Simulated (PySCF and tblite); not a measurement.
Values are calculated unless marked as measured or tabulated.
C₈H₇ClO, numbered as in [OH:1][c:2]1[cH:3][c:4]([Cl:5])[c:6]2[c:7]([cH:8]1)[CH2:9][CH2:10]2. Level: PBE0-D3(BJ)/pcSseg-1//GFN2-xTB, thermal terms from GFN2-xTB, symmetry numbers and mirror pairs counted. Conformers within 2.5 kcal/mol (GFN2-xTB free energy) were kept, 2 at most. GIAO shieldings: PBE0/pcSseg-1. Shifts are against TMS (¹H), TMS (¹³C) at the same level. Codes: tblite and PySCF.

Torsions listed: H1–O1–C2–C3. The 4-ring runs over atoms 6–7–9–10.

```csv
conformer,shape,point group,mirror pair,ΔE(DFT),Δ(G−E) at 298.15 K,δ H3 (ppm)
1,4-ring flat; 0°,Cs,no,0.00,0.00,6.52
2,4-ring flat; 180°,Cs,no,0.24,-0.03,7.02
```

Energies in kcal/mol; the thermal term leaves out symmetry numbers and mirror images.

**Question.** Work out the weights at 298.15 K and the ¹H shift of H3 under fast exchange.

**Answer.** RT = 0.592 kcal/mol. Each conformer gets RT ln(σ/g), with σ the rotational symmetry number and g = 2 for a mirror pair: 1: σ = 1, g = 1, G = 0.00 + 0.00 + 0.00 = 0.00, 0.00 above the lowest, exp(−ΔG/RT) = 1.000; 2: σ = 1, g = 1, G = 0.24 − 0.03 + 0.00 = 0.20, 0.20 above the lowest, exp(−ΔG/RT) = 0.711. The sum is 1.711, so the weights are 58.4, 41.6 %. The averaged shift is 6.73 ppm. At 298.15 K the leading conformer alone gives 6.52 ppm and bare DFT energies give 6.72 ppm.

Run time: the run behind this (17 atoms in its input) took 58 s of wall time on one thread of AMD EPYC 7B13. The host was shared with other jobs, which can slow a run.
